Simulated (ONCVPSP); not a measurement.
**How hard is this Np ONCV potential?**

ONCVPSP 4.0.1 input, shortened (lines: element, Z, core and valence counts, functional; n l f; lmax; l rc ep ncon nbas qcut; lloc lpopt rc5 dvloc0; l nproj debl; icmod fcfact rcfact), LDA (Perdew-Wang 92), scalar-relativistic:

```
  Np 93.00   13    5  -001012      upf
    1    0    2.00
    2    0    2.00
    2    1    6.00
    3    0    2.00
    3    1    6.00
    3    2   10.00
    4    0    2.00
    4    1    6.00
    4    2   10.00
    4    3   14.00
    5    0    2.00
    5    1    6.00
    5    2   10.00
    5    3    4.00
    6    0    2.00
    6    1    6.00
    6    2    1.00
    7    0    1.50
    3
    0    2.60    0.00    5    8    4.60
    1    2.30    0.00    4    9    5.40
    2    3.90    0.00    4    8    3.20
    3    1.40    0.00    3    8   12.10
    4    5    1.05    1.00
    0    2    1.10
    1    2    1.10
    2    2    2.40
    3    2    2.30
    2    0.30    1.00
```

For each optimised wave give the share of its norm inside rc, the residual kinetic energy above qcut (Ha) and the cutoffs (Ha) for errors of 10, 1, 0.1 and 0.01 mHa per electron.

| wave | norm inside rc | residual KE | 10 mHa | 1 mHa | 0.1 mHa | 0.01 mHa |
| --- | --- | --- | --- | --- | --- | --- |
| 6s | 0.984 | 8.5e-05 | 6.2 | 8.5 | 10.9 | 23.6 |
| 7s | 0.148 | 9.5e-05 | 4.8 | 8.3 | 10.9 | 25.5 |
| 6p | 0.825 | 9.6e-06 | 5.6 | 10.2 | 12.6 | 14.9 |
| p projector 2 | 0.111 | 1.2e-05 | 3.9 | 10.1 | 12.7 | 14.9 |
| 6d | 0.786 | 3.8e-05 | 3.0 | 3.9 | 5.1 | 9.8 |
| d projector 2 | 0.186 | 2.8e-03 | 4.6 | 7.8 | 18.5 | 21.6 |
| 5f | 0.594 | 3.2e-07 | 42.9 | 52.3 | 59.7 | 65.5 |
| f projector 2 | 0.068 | 4.4e-07 | 40.0 | 50.8 | 59.2 | 65.8 |

The occupied waves need 52 Ha and 60 Ha for 1 and 0.1 mHa. Note: ghosts flagged at negative energy: s at -267.4 eV, p at -97.0 eV, d at -101.4 eV; no localised positive-energy state flagged. A true bound ghost makes a file unfit for plane-wave use.

Timing: the ONCVPSP run behind this needed 5.3 s on one thread (processor not recorded).
